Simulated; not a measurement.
Molecular dynamics of CH6BClSSi

The input (input.yaml):

```yaml
crystal:
  periodic: [false, false, false]
  atoms:
    - { symbol: S, position_ang: [-2.158041, 0.969332, 0.586398] }
    - { symbol: Si, position_ang: [-1.120054, -0.083034, -0.942791] }
    - { symbol: B, position_ang: [0.712247, -0.567499, -0.433015] }
    - { symbol: C, position_ang: [1.175721, -0.520527, 1.06071] }
    - { symbol: Cl, position_ang: [1.749444, 1.16402, 0.428376] }
    - { symbol: H, position_ang: [-1.283204, 2.002358, 0.59496] }
    - { symbol: H, position_ang: [-1.134726, 0.668783, -2.180771] }
    - { symbol: H, position_ang: [-1.873604, -1.295437, -1.173171] }
    - { symbol: H, position_ang: [1.468924, -1.017578, -1.204316] }
    - { symbol: H, position_ang: [2.070691, -1.05797, 1.411009] }
    - { symbol: H, position_ang: [0.458101, -0.319347, 1.873011] }
basis:
  gaussian: { orbitals: STO-3G }
hamiltonian:
  xc: pbe0
  dispersion: d4
md:
  timestep: 0.5
  n_steps: 250
  ensemble: nvt_nose_hoover
  temperature: 1000.0
  initial_velocities: maxwell_boltzmann
  seed: 147280
scf:
  lower_state_search: "off"
```

Run as:

```bash
$ dft run input.yaml --threads 1 --pin off --max-ram 2048MiB --backend cpu --events-out ev --progress --plain --runs-dir out
```

It starts from a relaxed structure.

Output, in part (step lines, the closing report, with atoms numbered from 0):

```
md step     0: t =     0.00 fs  T =  1000.0 K  F+E_penalty+E_count = -32665.80994347 eV  E_kin = 1.163340 eV  conserved = -32664.64660348 eV  (12 SCF iters)
[... lines left out ...]
Total energy: -32665.07829917 eV, -1200.4194863093 hartree
Atom 0 at    -2.451555     0.752423     0.627786 Å, force     0.089341    -0.120886    -0.221202 eV/Å
Atom 1 at    -1.176542     0.101030    -1.000725 Å, force    -0.278134    -0.651208     2.031766 eV/Å
Atom 2 at     0.556809    -0.444299    -0.319591 Å, force     2.070254    -0.558667    -0.302746 eV/Å
Atom 3 at     1.007342    -0.201715     1.185732 Å, force    -1.558757     1.759643    -3.438550 eV/Å
Atom 4 at     2.197082     1.045054     0.329273 Å, force    -1.050785    -0.607091     0.755311 eV/Å
Atom 5 at    -1.602411     1.606524     1.274619 Å, force     0.039439    -0.280008    -0.559306 eV/Å
Atom 6 at    -1.200292     1.076159    -2.035465 Å, force    -0.010226     0.103039    -0.828414 eV/Å
Atom 7 at    -1.611606    -1.269568    -1.318402 Å, force    -0.412434     0.868758    -0.427293 eV/Å
Atom 8 at     1.256557    -1.115615    -1.024901 Å, force    -0.529197     0.260075     0.597591 eV/Å
Atom 9 at     1.507742    -0.829836     1.855284 Å, force     1.609416    -1.610848     1.292065 eV/Å
Atom 10 at     0.195942     0.347435     1.646601 Å, force     0.031083     0.837193     1.100776 eV/Å
Dipole moment:     0.059716    -0.068792     0.117952 e Å
```

The steps, from the saved trajectory:

```csv
time (fs),T (K),potential energy less start (eV),conserved less start (meV/atom)
0.0,1000,0.000,0.00
4.0,595,0.475,0.28
8.0,334,0.780,0.37
12.0,545,0.534,0.24
16.0,641,0.426,0.19
20.0,597,0.480,0.12
24.0,486,0.614,0.19
28.0,437,0.678,0.32
32.0,501,0.610,0.28
36.0,563,0.545,0.22
40.0,470,0.662,0.24
44.0,449,0.693,0.16
48.0,508,0.635,0.20
52.0,431,0.739,0.35
56.0,399,0.786,0.29
60.0,513,0.665,0.24
64.0,631,0.545,0.17
68.0,518,0.694,0.24
72.0,518,0.713,0.37
76.0,670,0.558,0.28
80.0,574,0.692,0.25
84.0,564,0.722,0.31
88.0,836,0.432,0.17
92.0,695,0.626,0.33
96.0,571,0.798,0.46
100.0,762,0.599,0.28
104.0,861,0.511,0.16
108.0,693,0.736,0.26
112.0,651,0.807,0.31
116.0,656,0.825,0.46
120.0,682,0.819,0.42
124.0,847,0.647,0.13
```

The run went to its last step. The conserved energy stayed within 0.51 meV per atom of its start (net change 0.34 meV per atom), so the integration is sound. The mean temperature of the second half is 33 % below the set value. A run of 0.12 ps of so small a system gives no equilibrium averages. Limits of this set-up: minimal basis.

The same pairs are bonded in the first frame and the last. Pairs count as bonded within 1.25 times the sum of covalent radii (0.12 Å more for H–H).

Last frame:

```xyz
11
Properties=species:S:1:pos:R:3
S -2.452 0.752 0.628
Si -1.177 0.101 -1.001
B 0.557 -0.444 -0.320
C 1.007 -0.202 1.186
Cl 2.197 1.045 0.329
H -1.602 1.607 1.275
H -1.200 1.076 -2.035
H -1.612 -1.270 -1.318
H 1.257 -1.116 -1.025
H 1.508 -0.830 1.855
H 0.196 0.347 1.647
```

The run took 6.7 min on 1 thread of Arm Neoverse V2, on a shared host, peak memory 0.098 GiB.
